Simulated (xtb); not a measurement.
C2H4BClO2Si, SMILES [SiH2](Cl)C#CB(O)O. All values are semi-empirical tight-binding results from xtb (GFN2-xTB unless named), good for trends rather than for accurate numbers. Coordinates come from a GFN2-xTB optimisation. The structure was generated by enumeration, and PubChem lists no compound with its InChIKey, so it may never have been made. Other conformers were not sampled.

Computed properties:
| Quantity | Value |
|---|---|
| orbital gap | 4.59 eV |
| dipole moment | 2.21 D |
| zero-point energy | 37.4 kcal/mol |
| G − E(el) at 298.15 K (modified RRHO) | 14.8 kcal/mol |
| static polarisability (D4 model) | 83.5 bohr³ |
| solvation energy, GFN2-xTB/ALPB(water) | -9.4 kcal/mol |
| solvation energy, GFN2-xTB/ALPB(dmf) | -13.6 kcal/mol |
